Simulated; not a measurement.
Computed with an electronic-structure code on PBE0-D4/def2-TZVP structures; ΔE is electronic, products minus reactants. CCSD(T)/CBS is the MP2 limit (def2-TZVPP, def2-QZVPP) plus CCSD(T) − MP2 in def2-TZVPP, frozen cores. Double bonds are as drawn, so ΔE can hold a change between cis and trans. DFT in def2-TZVPP. For Ga outer-core shells are correlated without core-valence functions, which leaves a few kJ/mol of doubt a bond. Scalar relativity is left out up to krypton. One conformer a species, not always the lowest.

`B/C=C(\C)O` + `C[NH][GaH2]` → `BNC` + `C/C(O)=[CH]/[GaH2]`  (redistribution)

Is it downhill or uphill in electronic energy at CCSD(T)/CBS, and by how much? (Estimate.)

Computed: Downhill: ΔE = -75.7 kJ/mol.

What do these levels give: r2SCAN-D4, PBE0-D4, ωB97X-V, PBE0, HF/def2-TZVPP, CCSD/def2-TZVPP? (Estimate.)

The calculation gave: r2SCAN-D4 -71.7, PBE0-D4 -76.3, ωB97X-V -75.1, PBE0 -76.0, HF/def2-TZVPP -72.7, CCSD/def2-TZVPP -76.5 kJ/mol.

Largest T1 diagnostic among the species: 0.015.

In def2-TZVPP, CCSD(T) changes the Hartree–Fock value by −3.9 kJ/mol (the triples alone add −0.0 kJ/mol) and MP2 changes it by −3.8 kJ/mol.

Wall times of runs on species here (9 to 12 atoms): PBE0-D4/def2-TZVPP single point (4 runs), 0.85 to 3.1 s each; PBE0-D4/def2-TZVP vibrational analysis (2 runs), 28 to 68 s each. They ran on 4 threads of various AMD EPYC, Arm Neoverse and Intel Xeon processors. The hosts were shared, so the times are rough. The program was a development build.
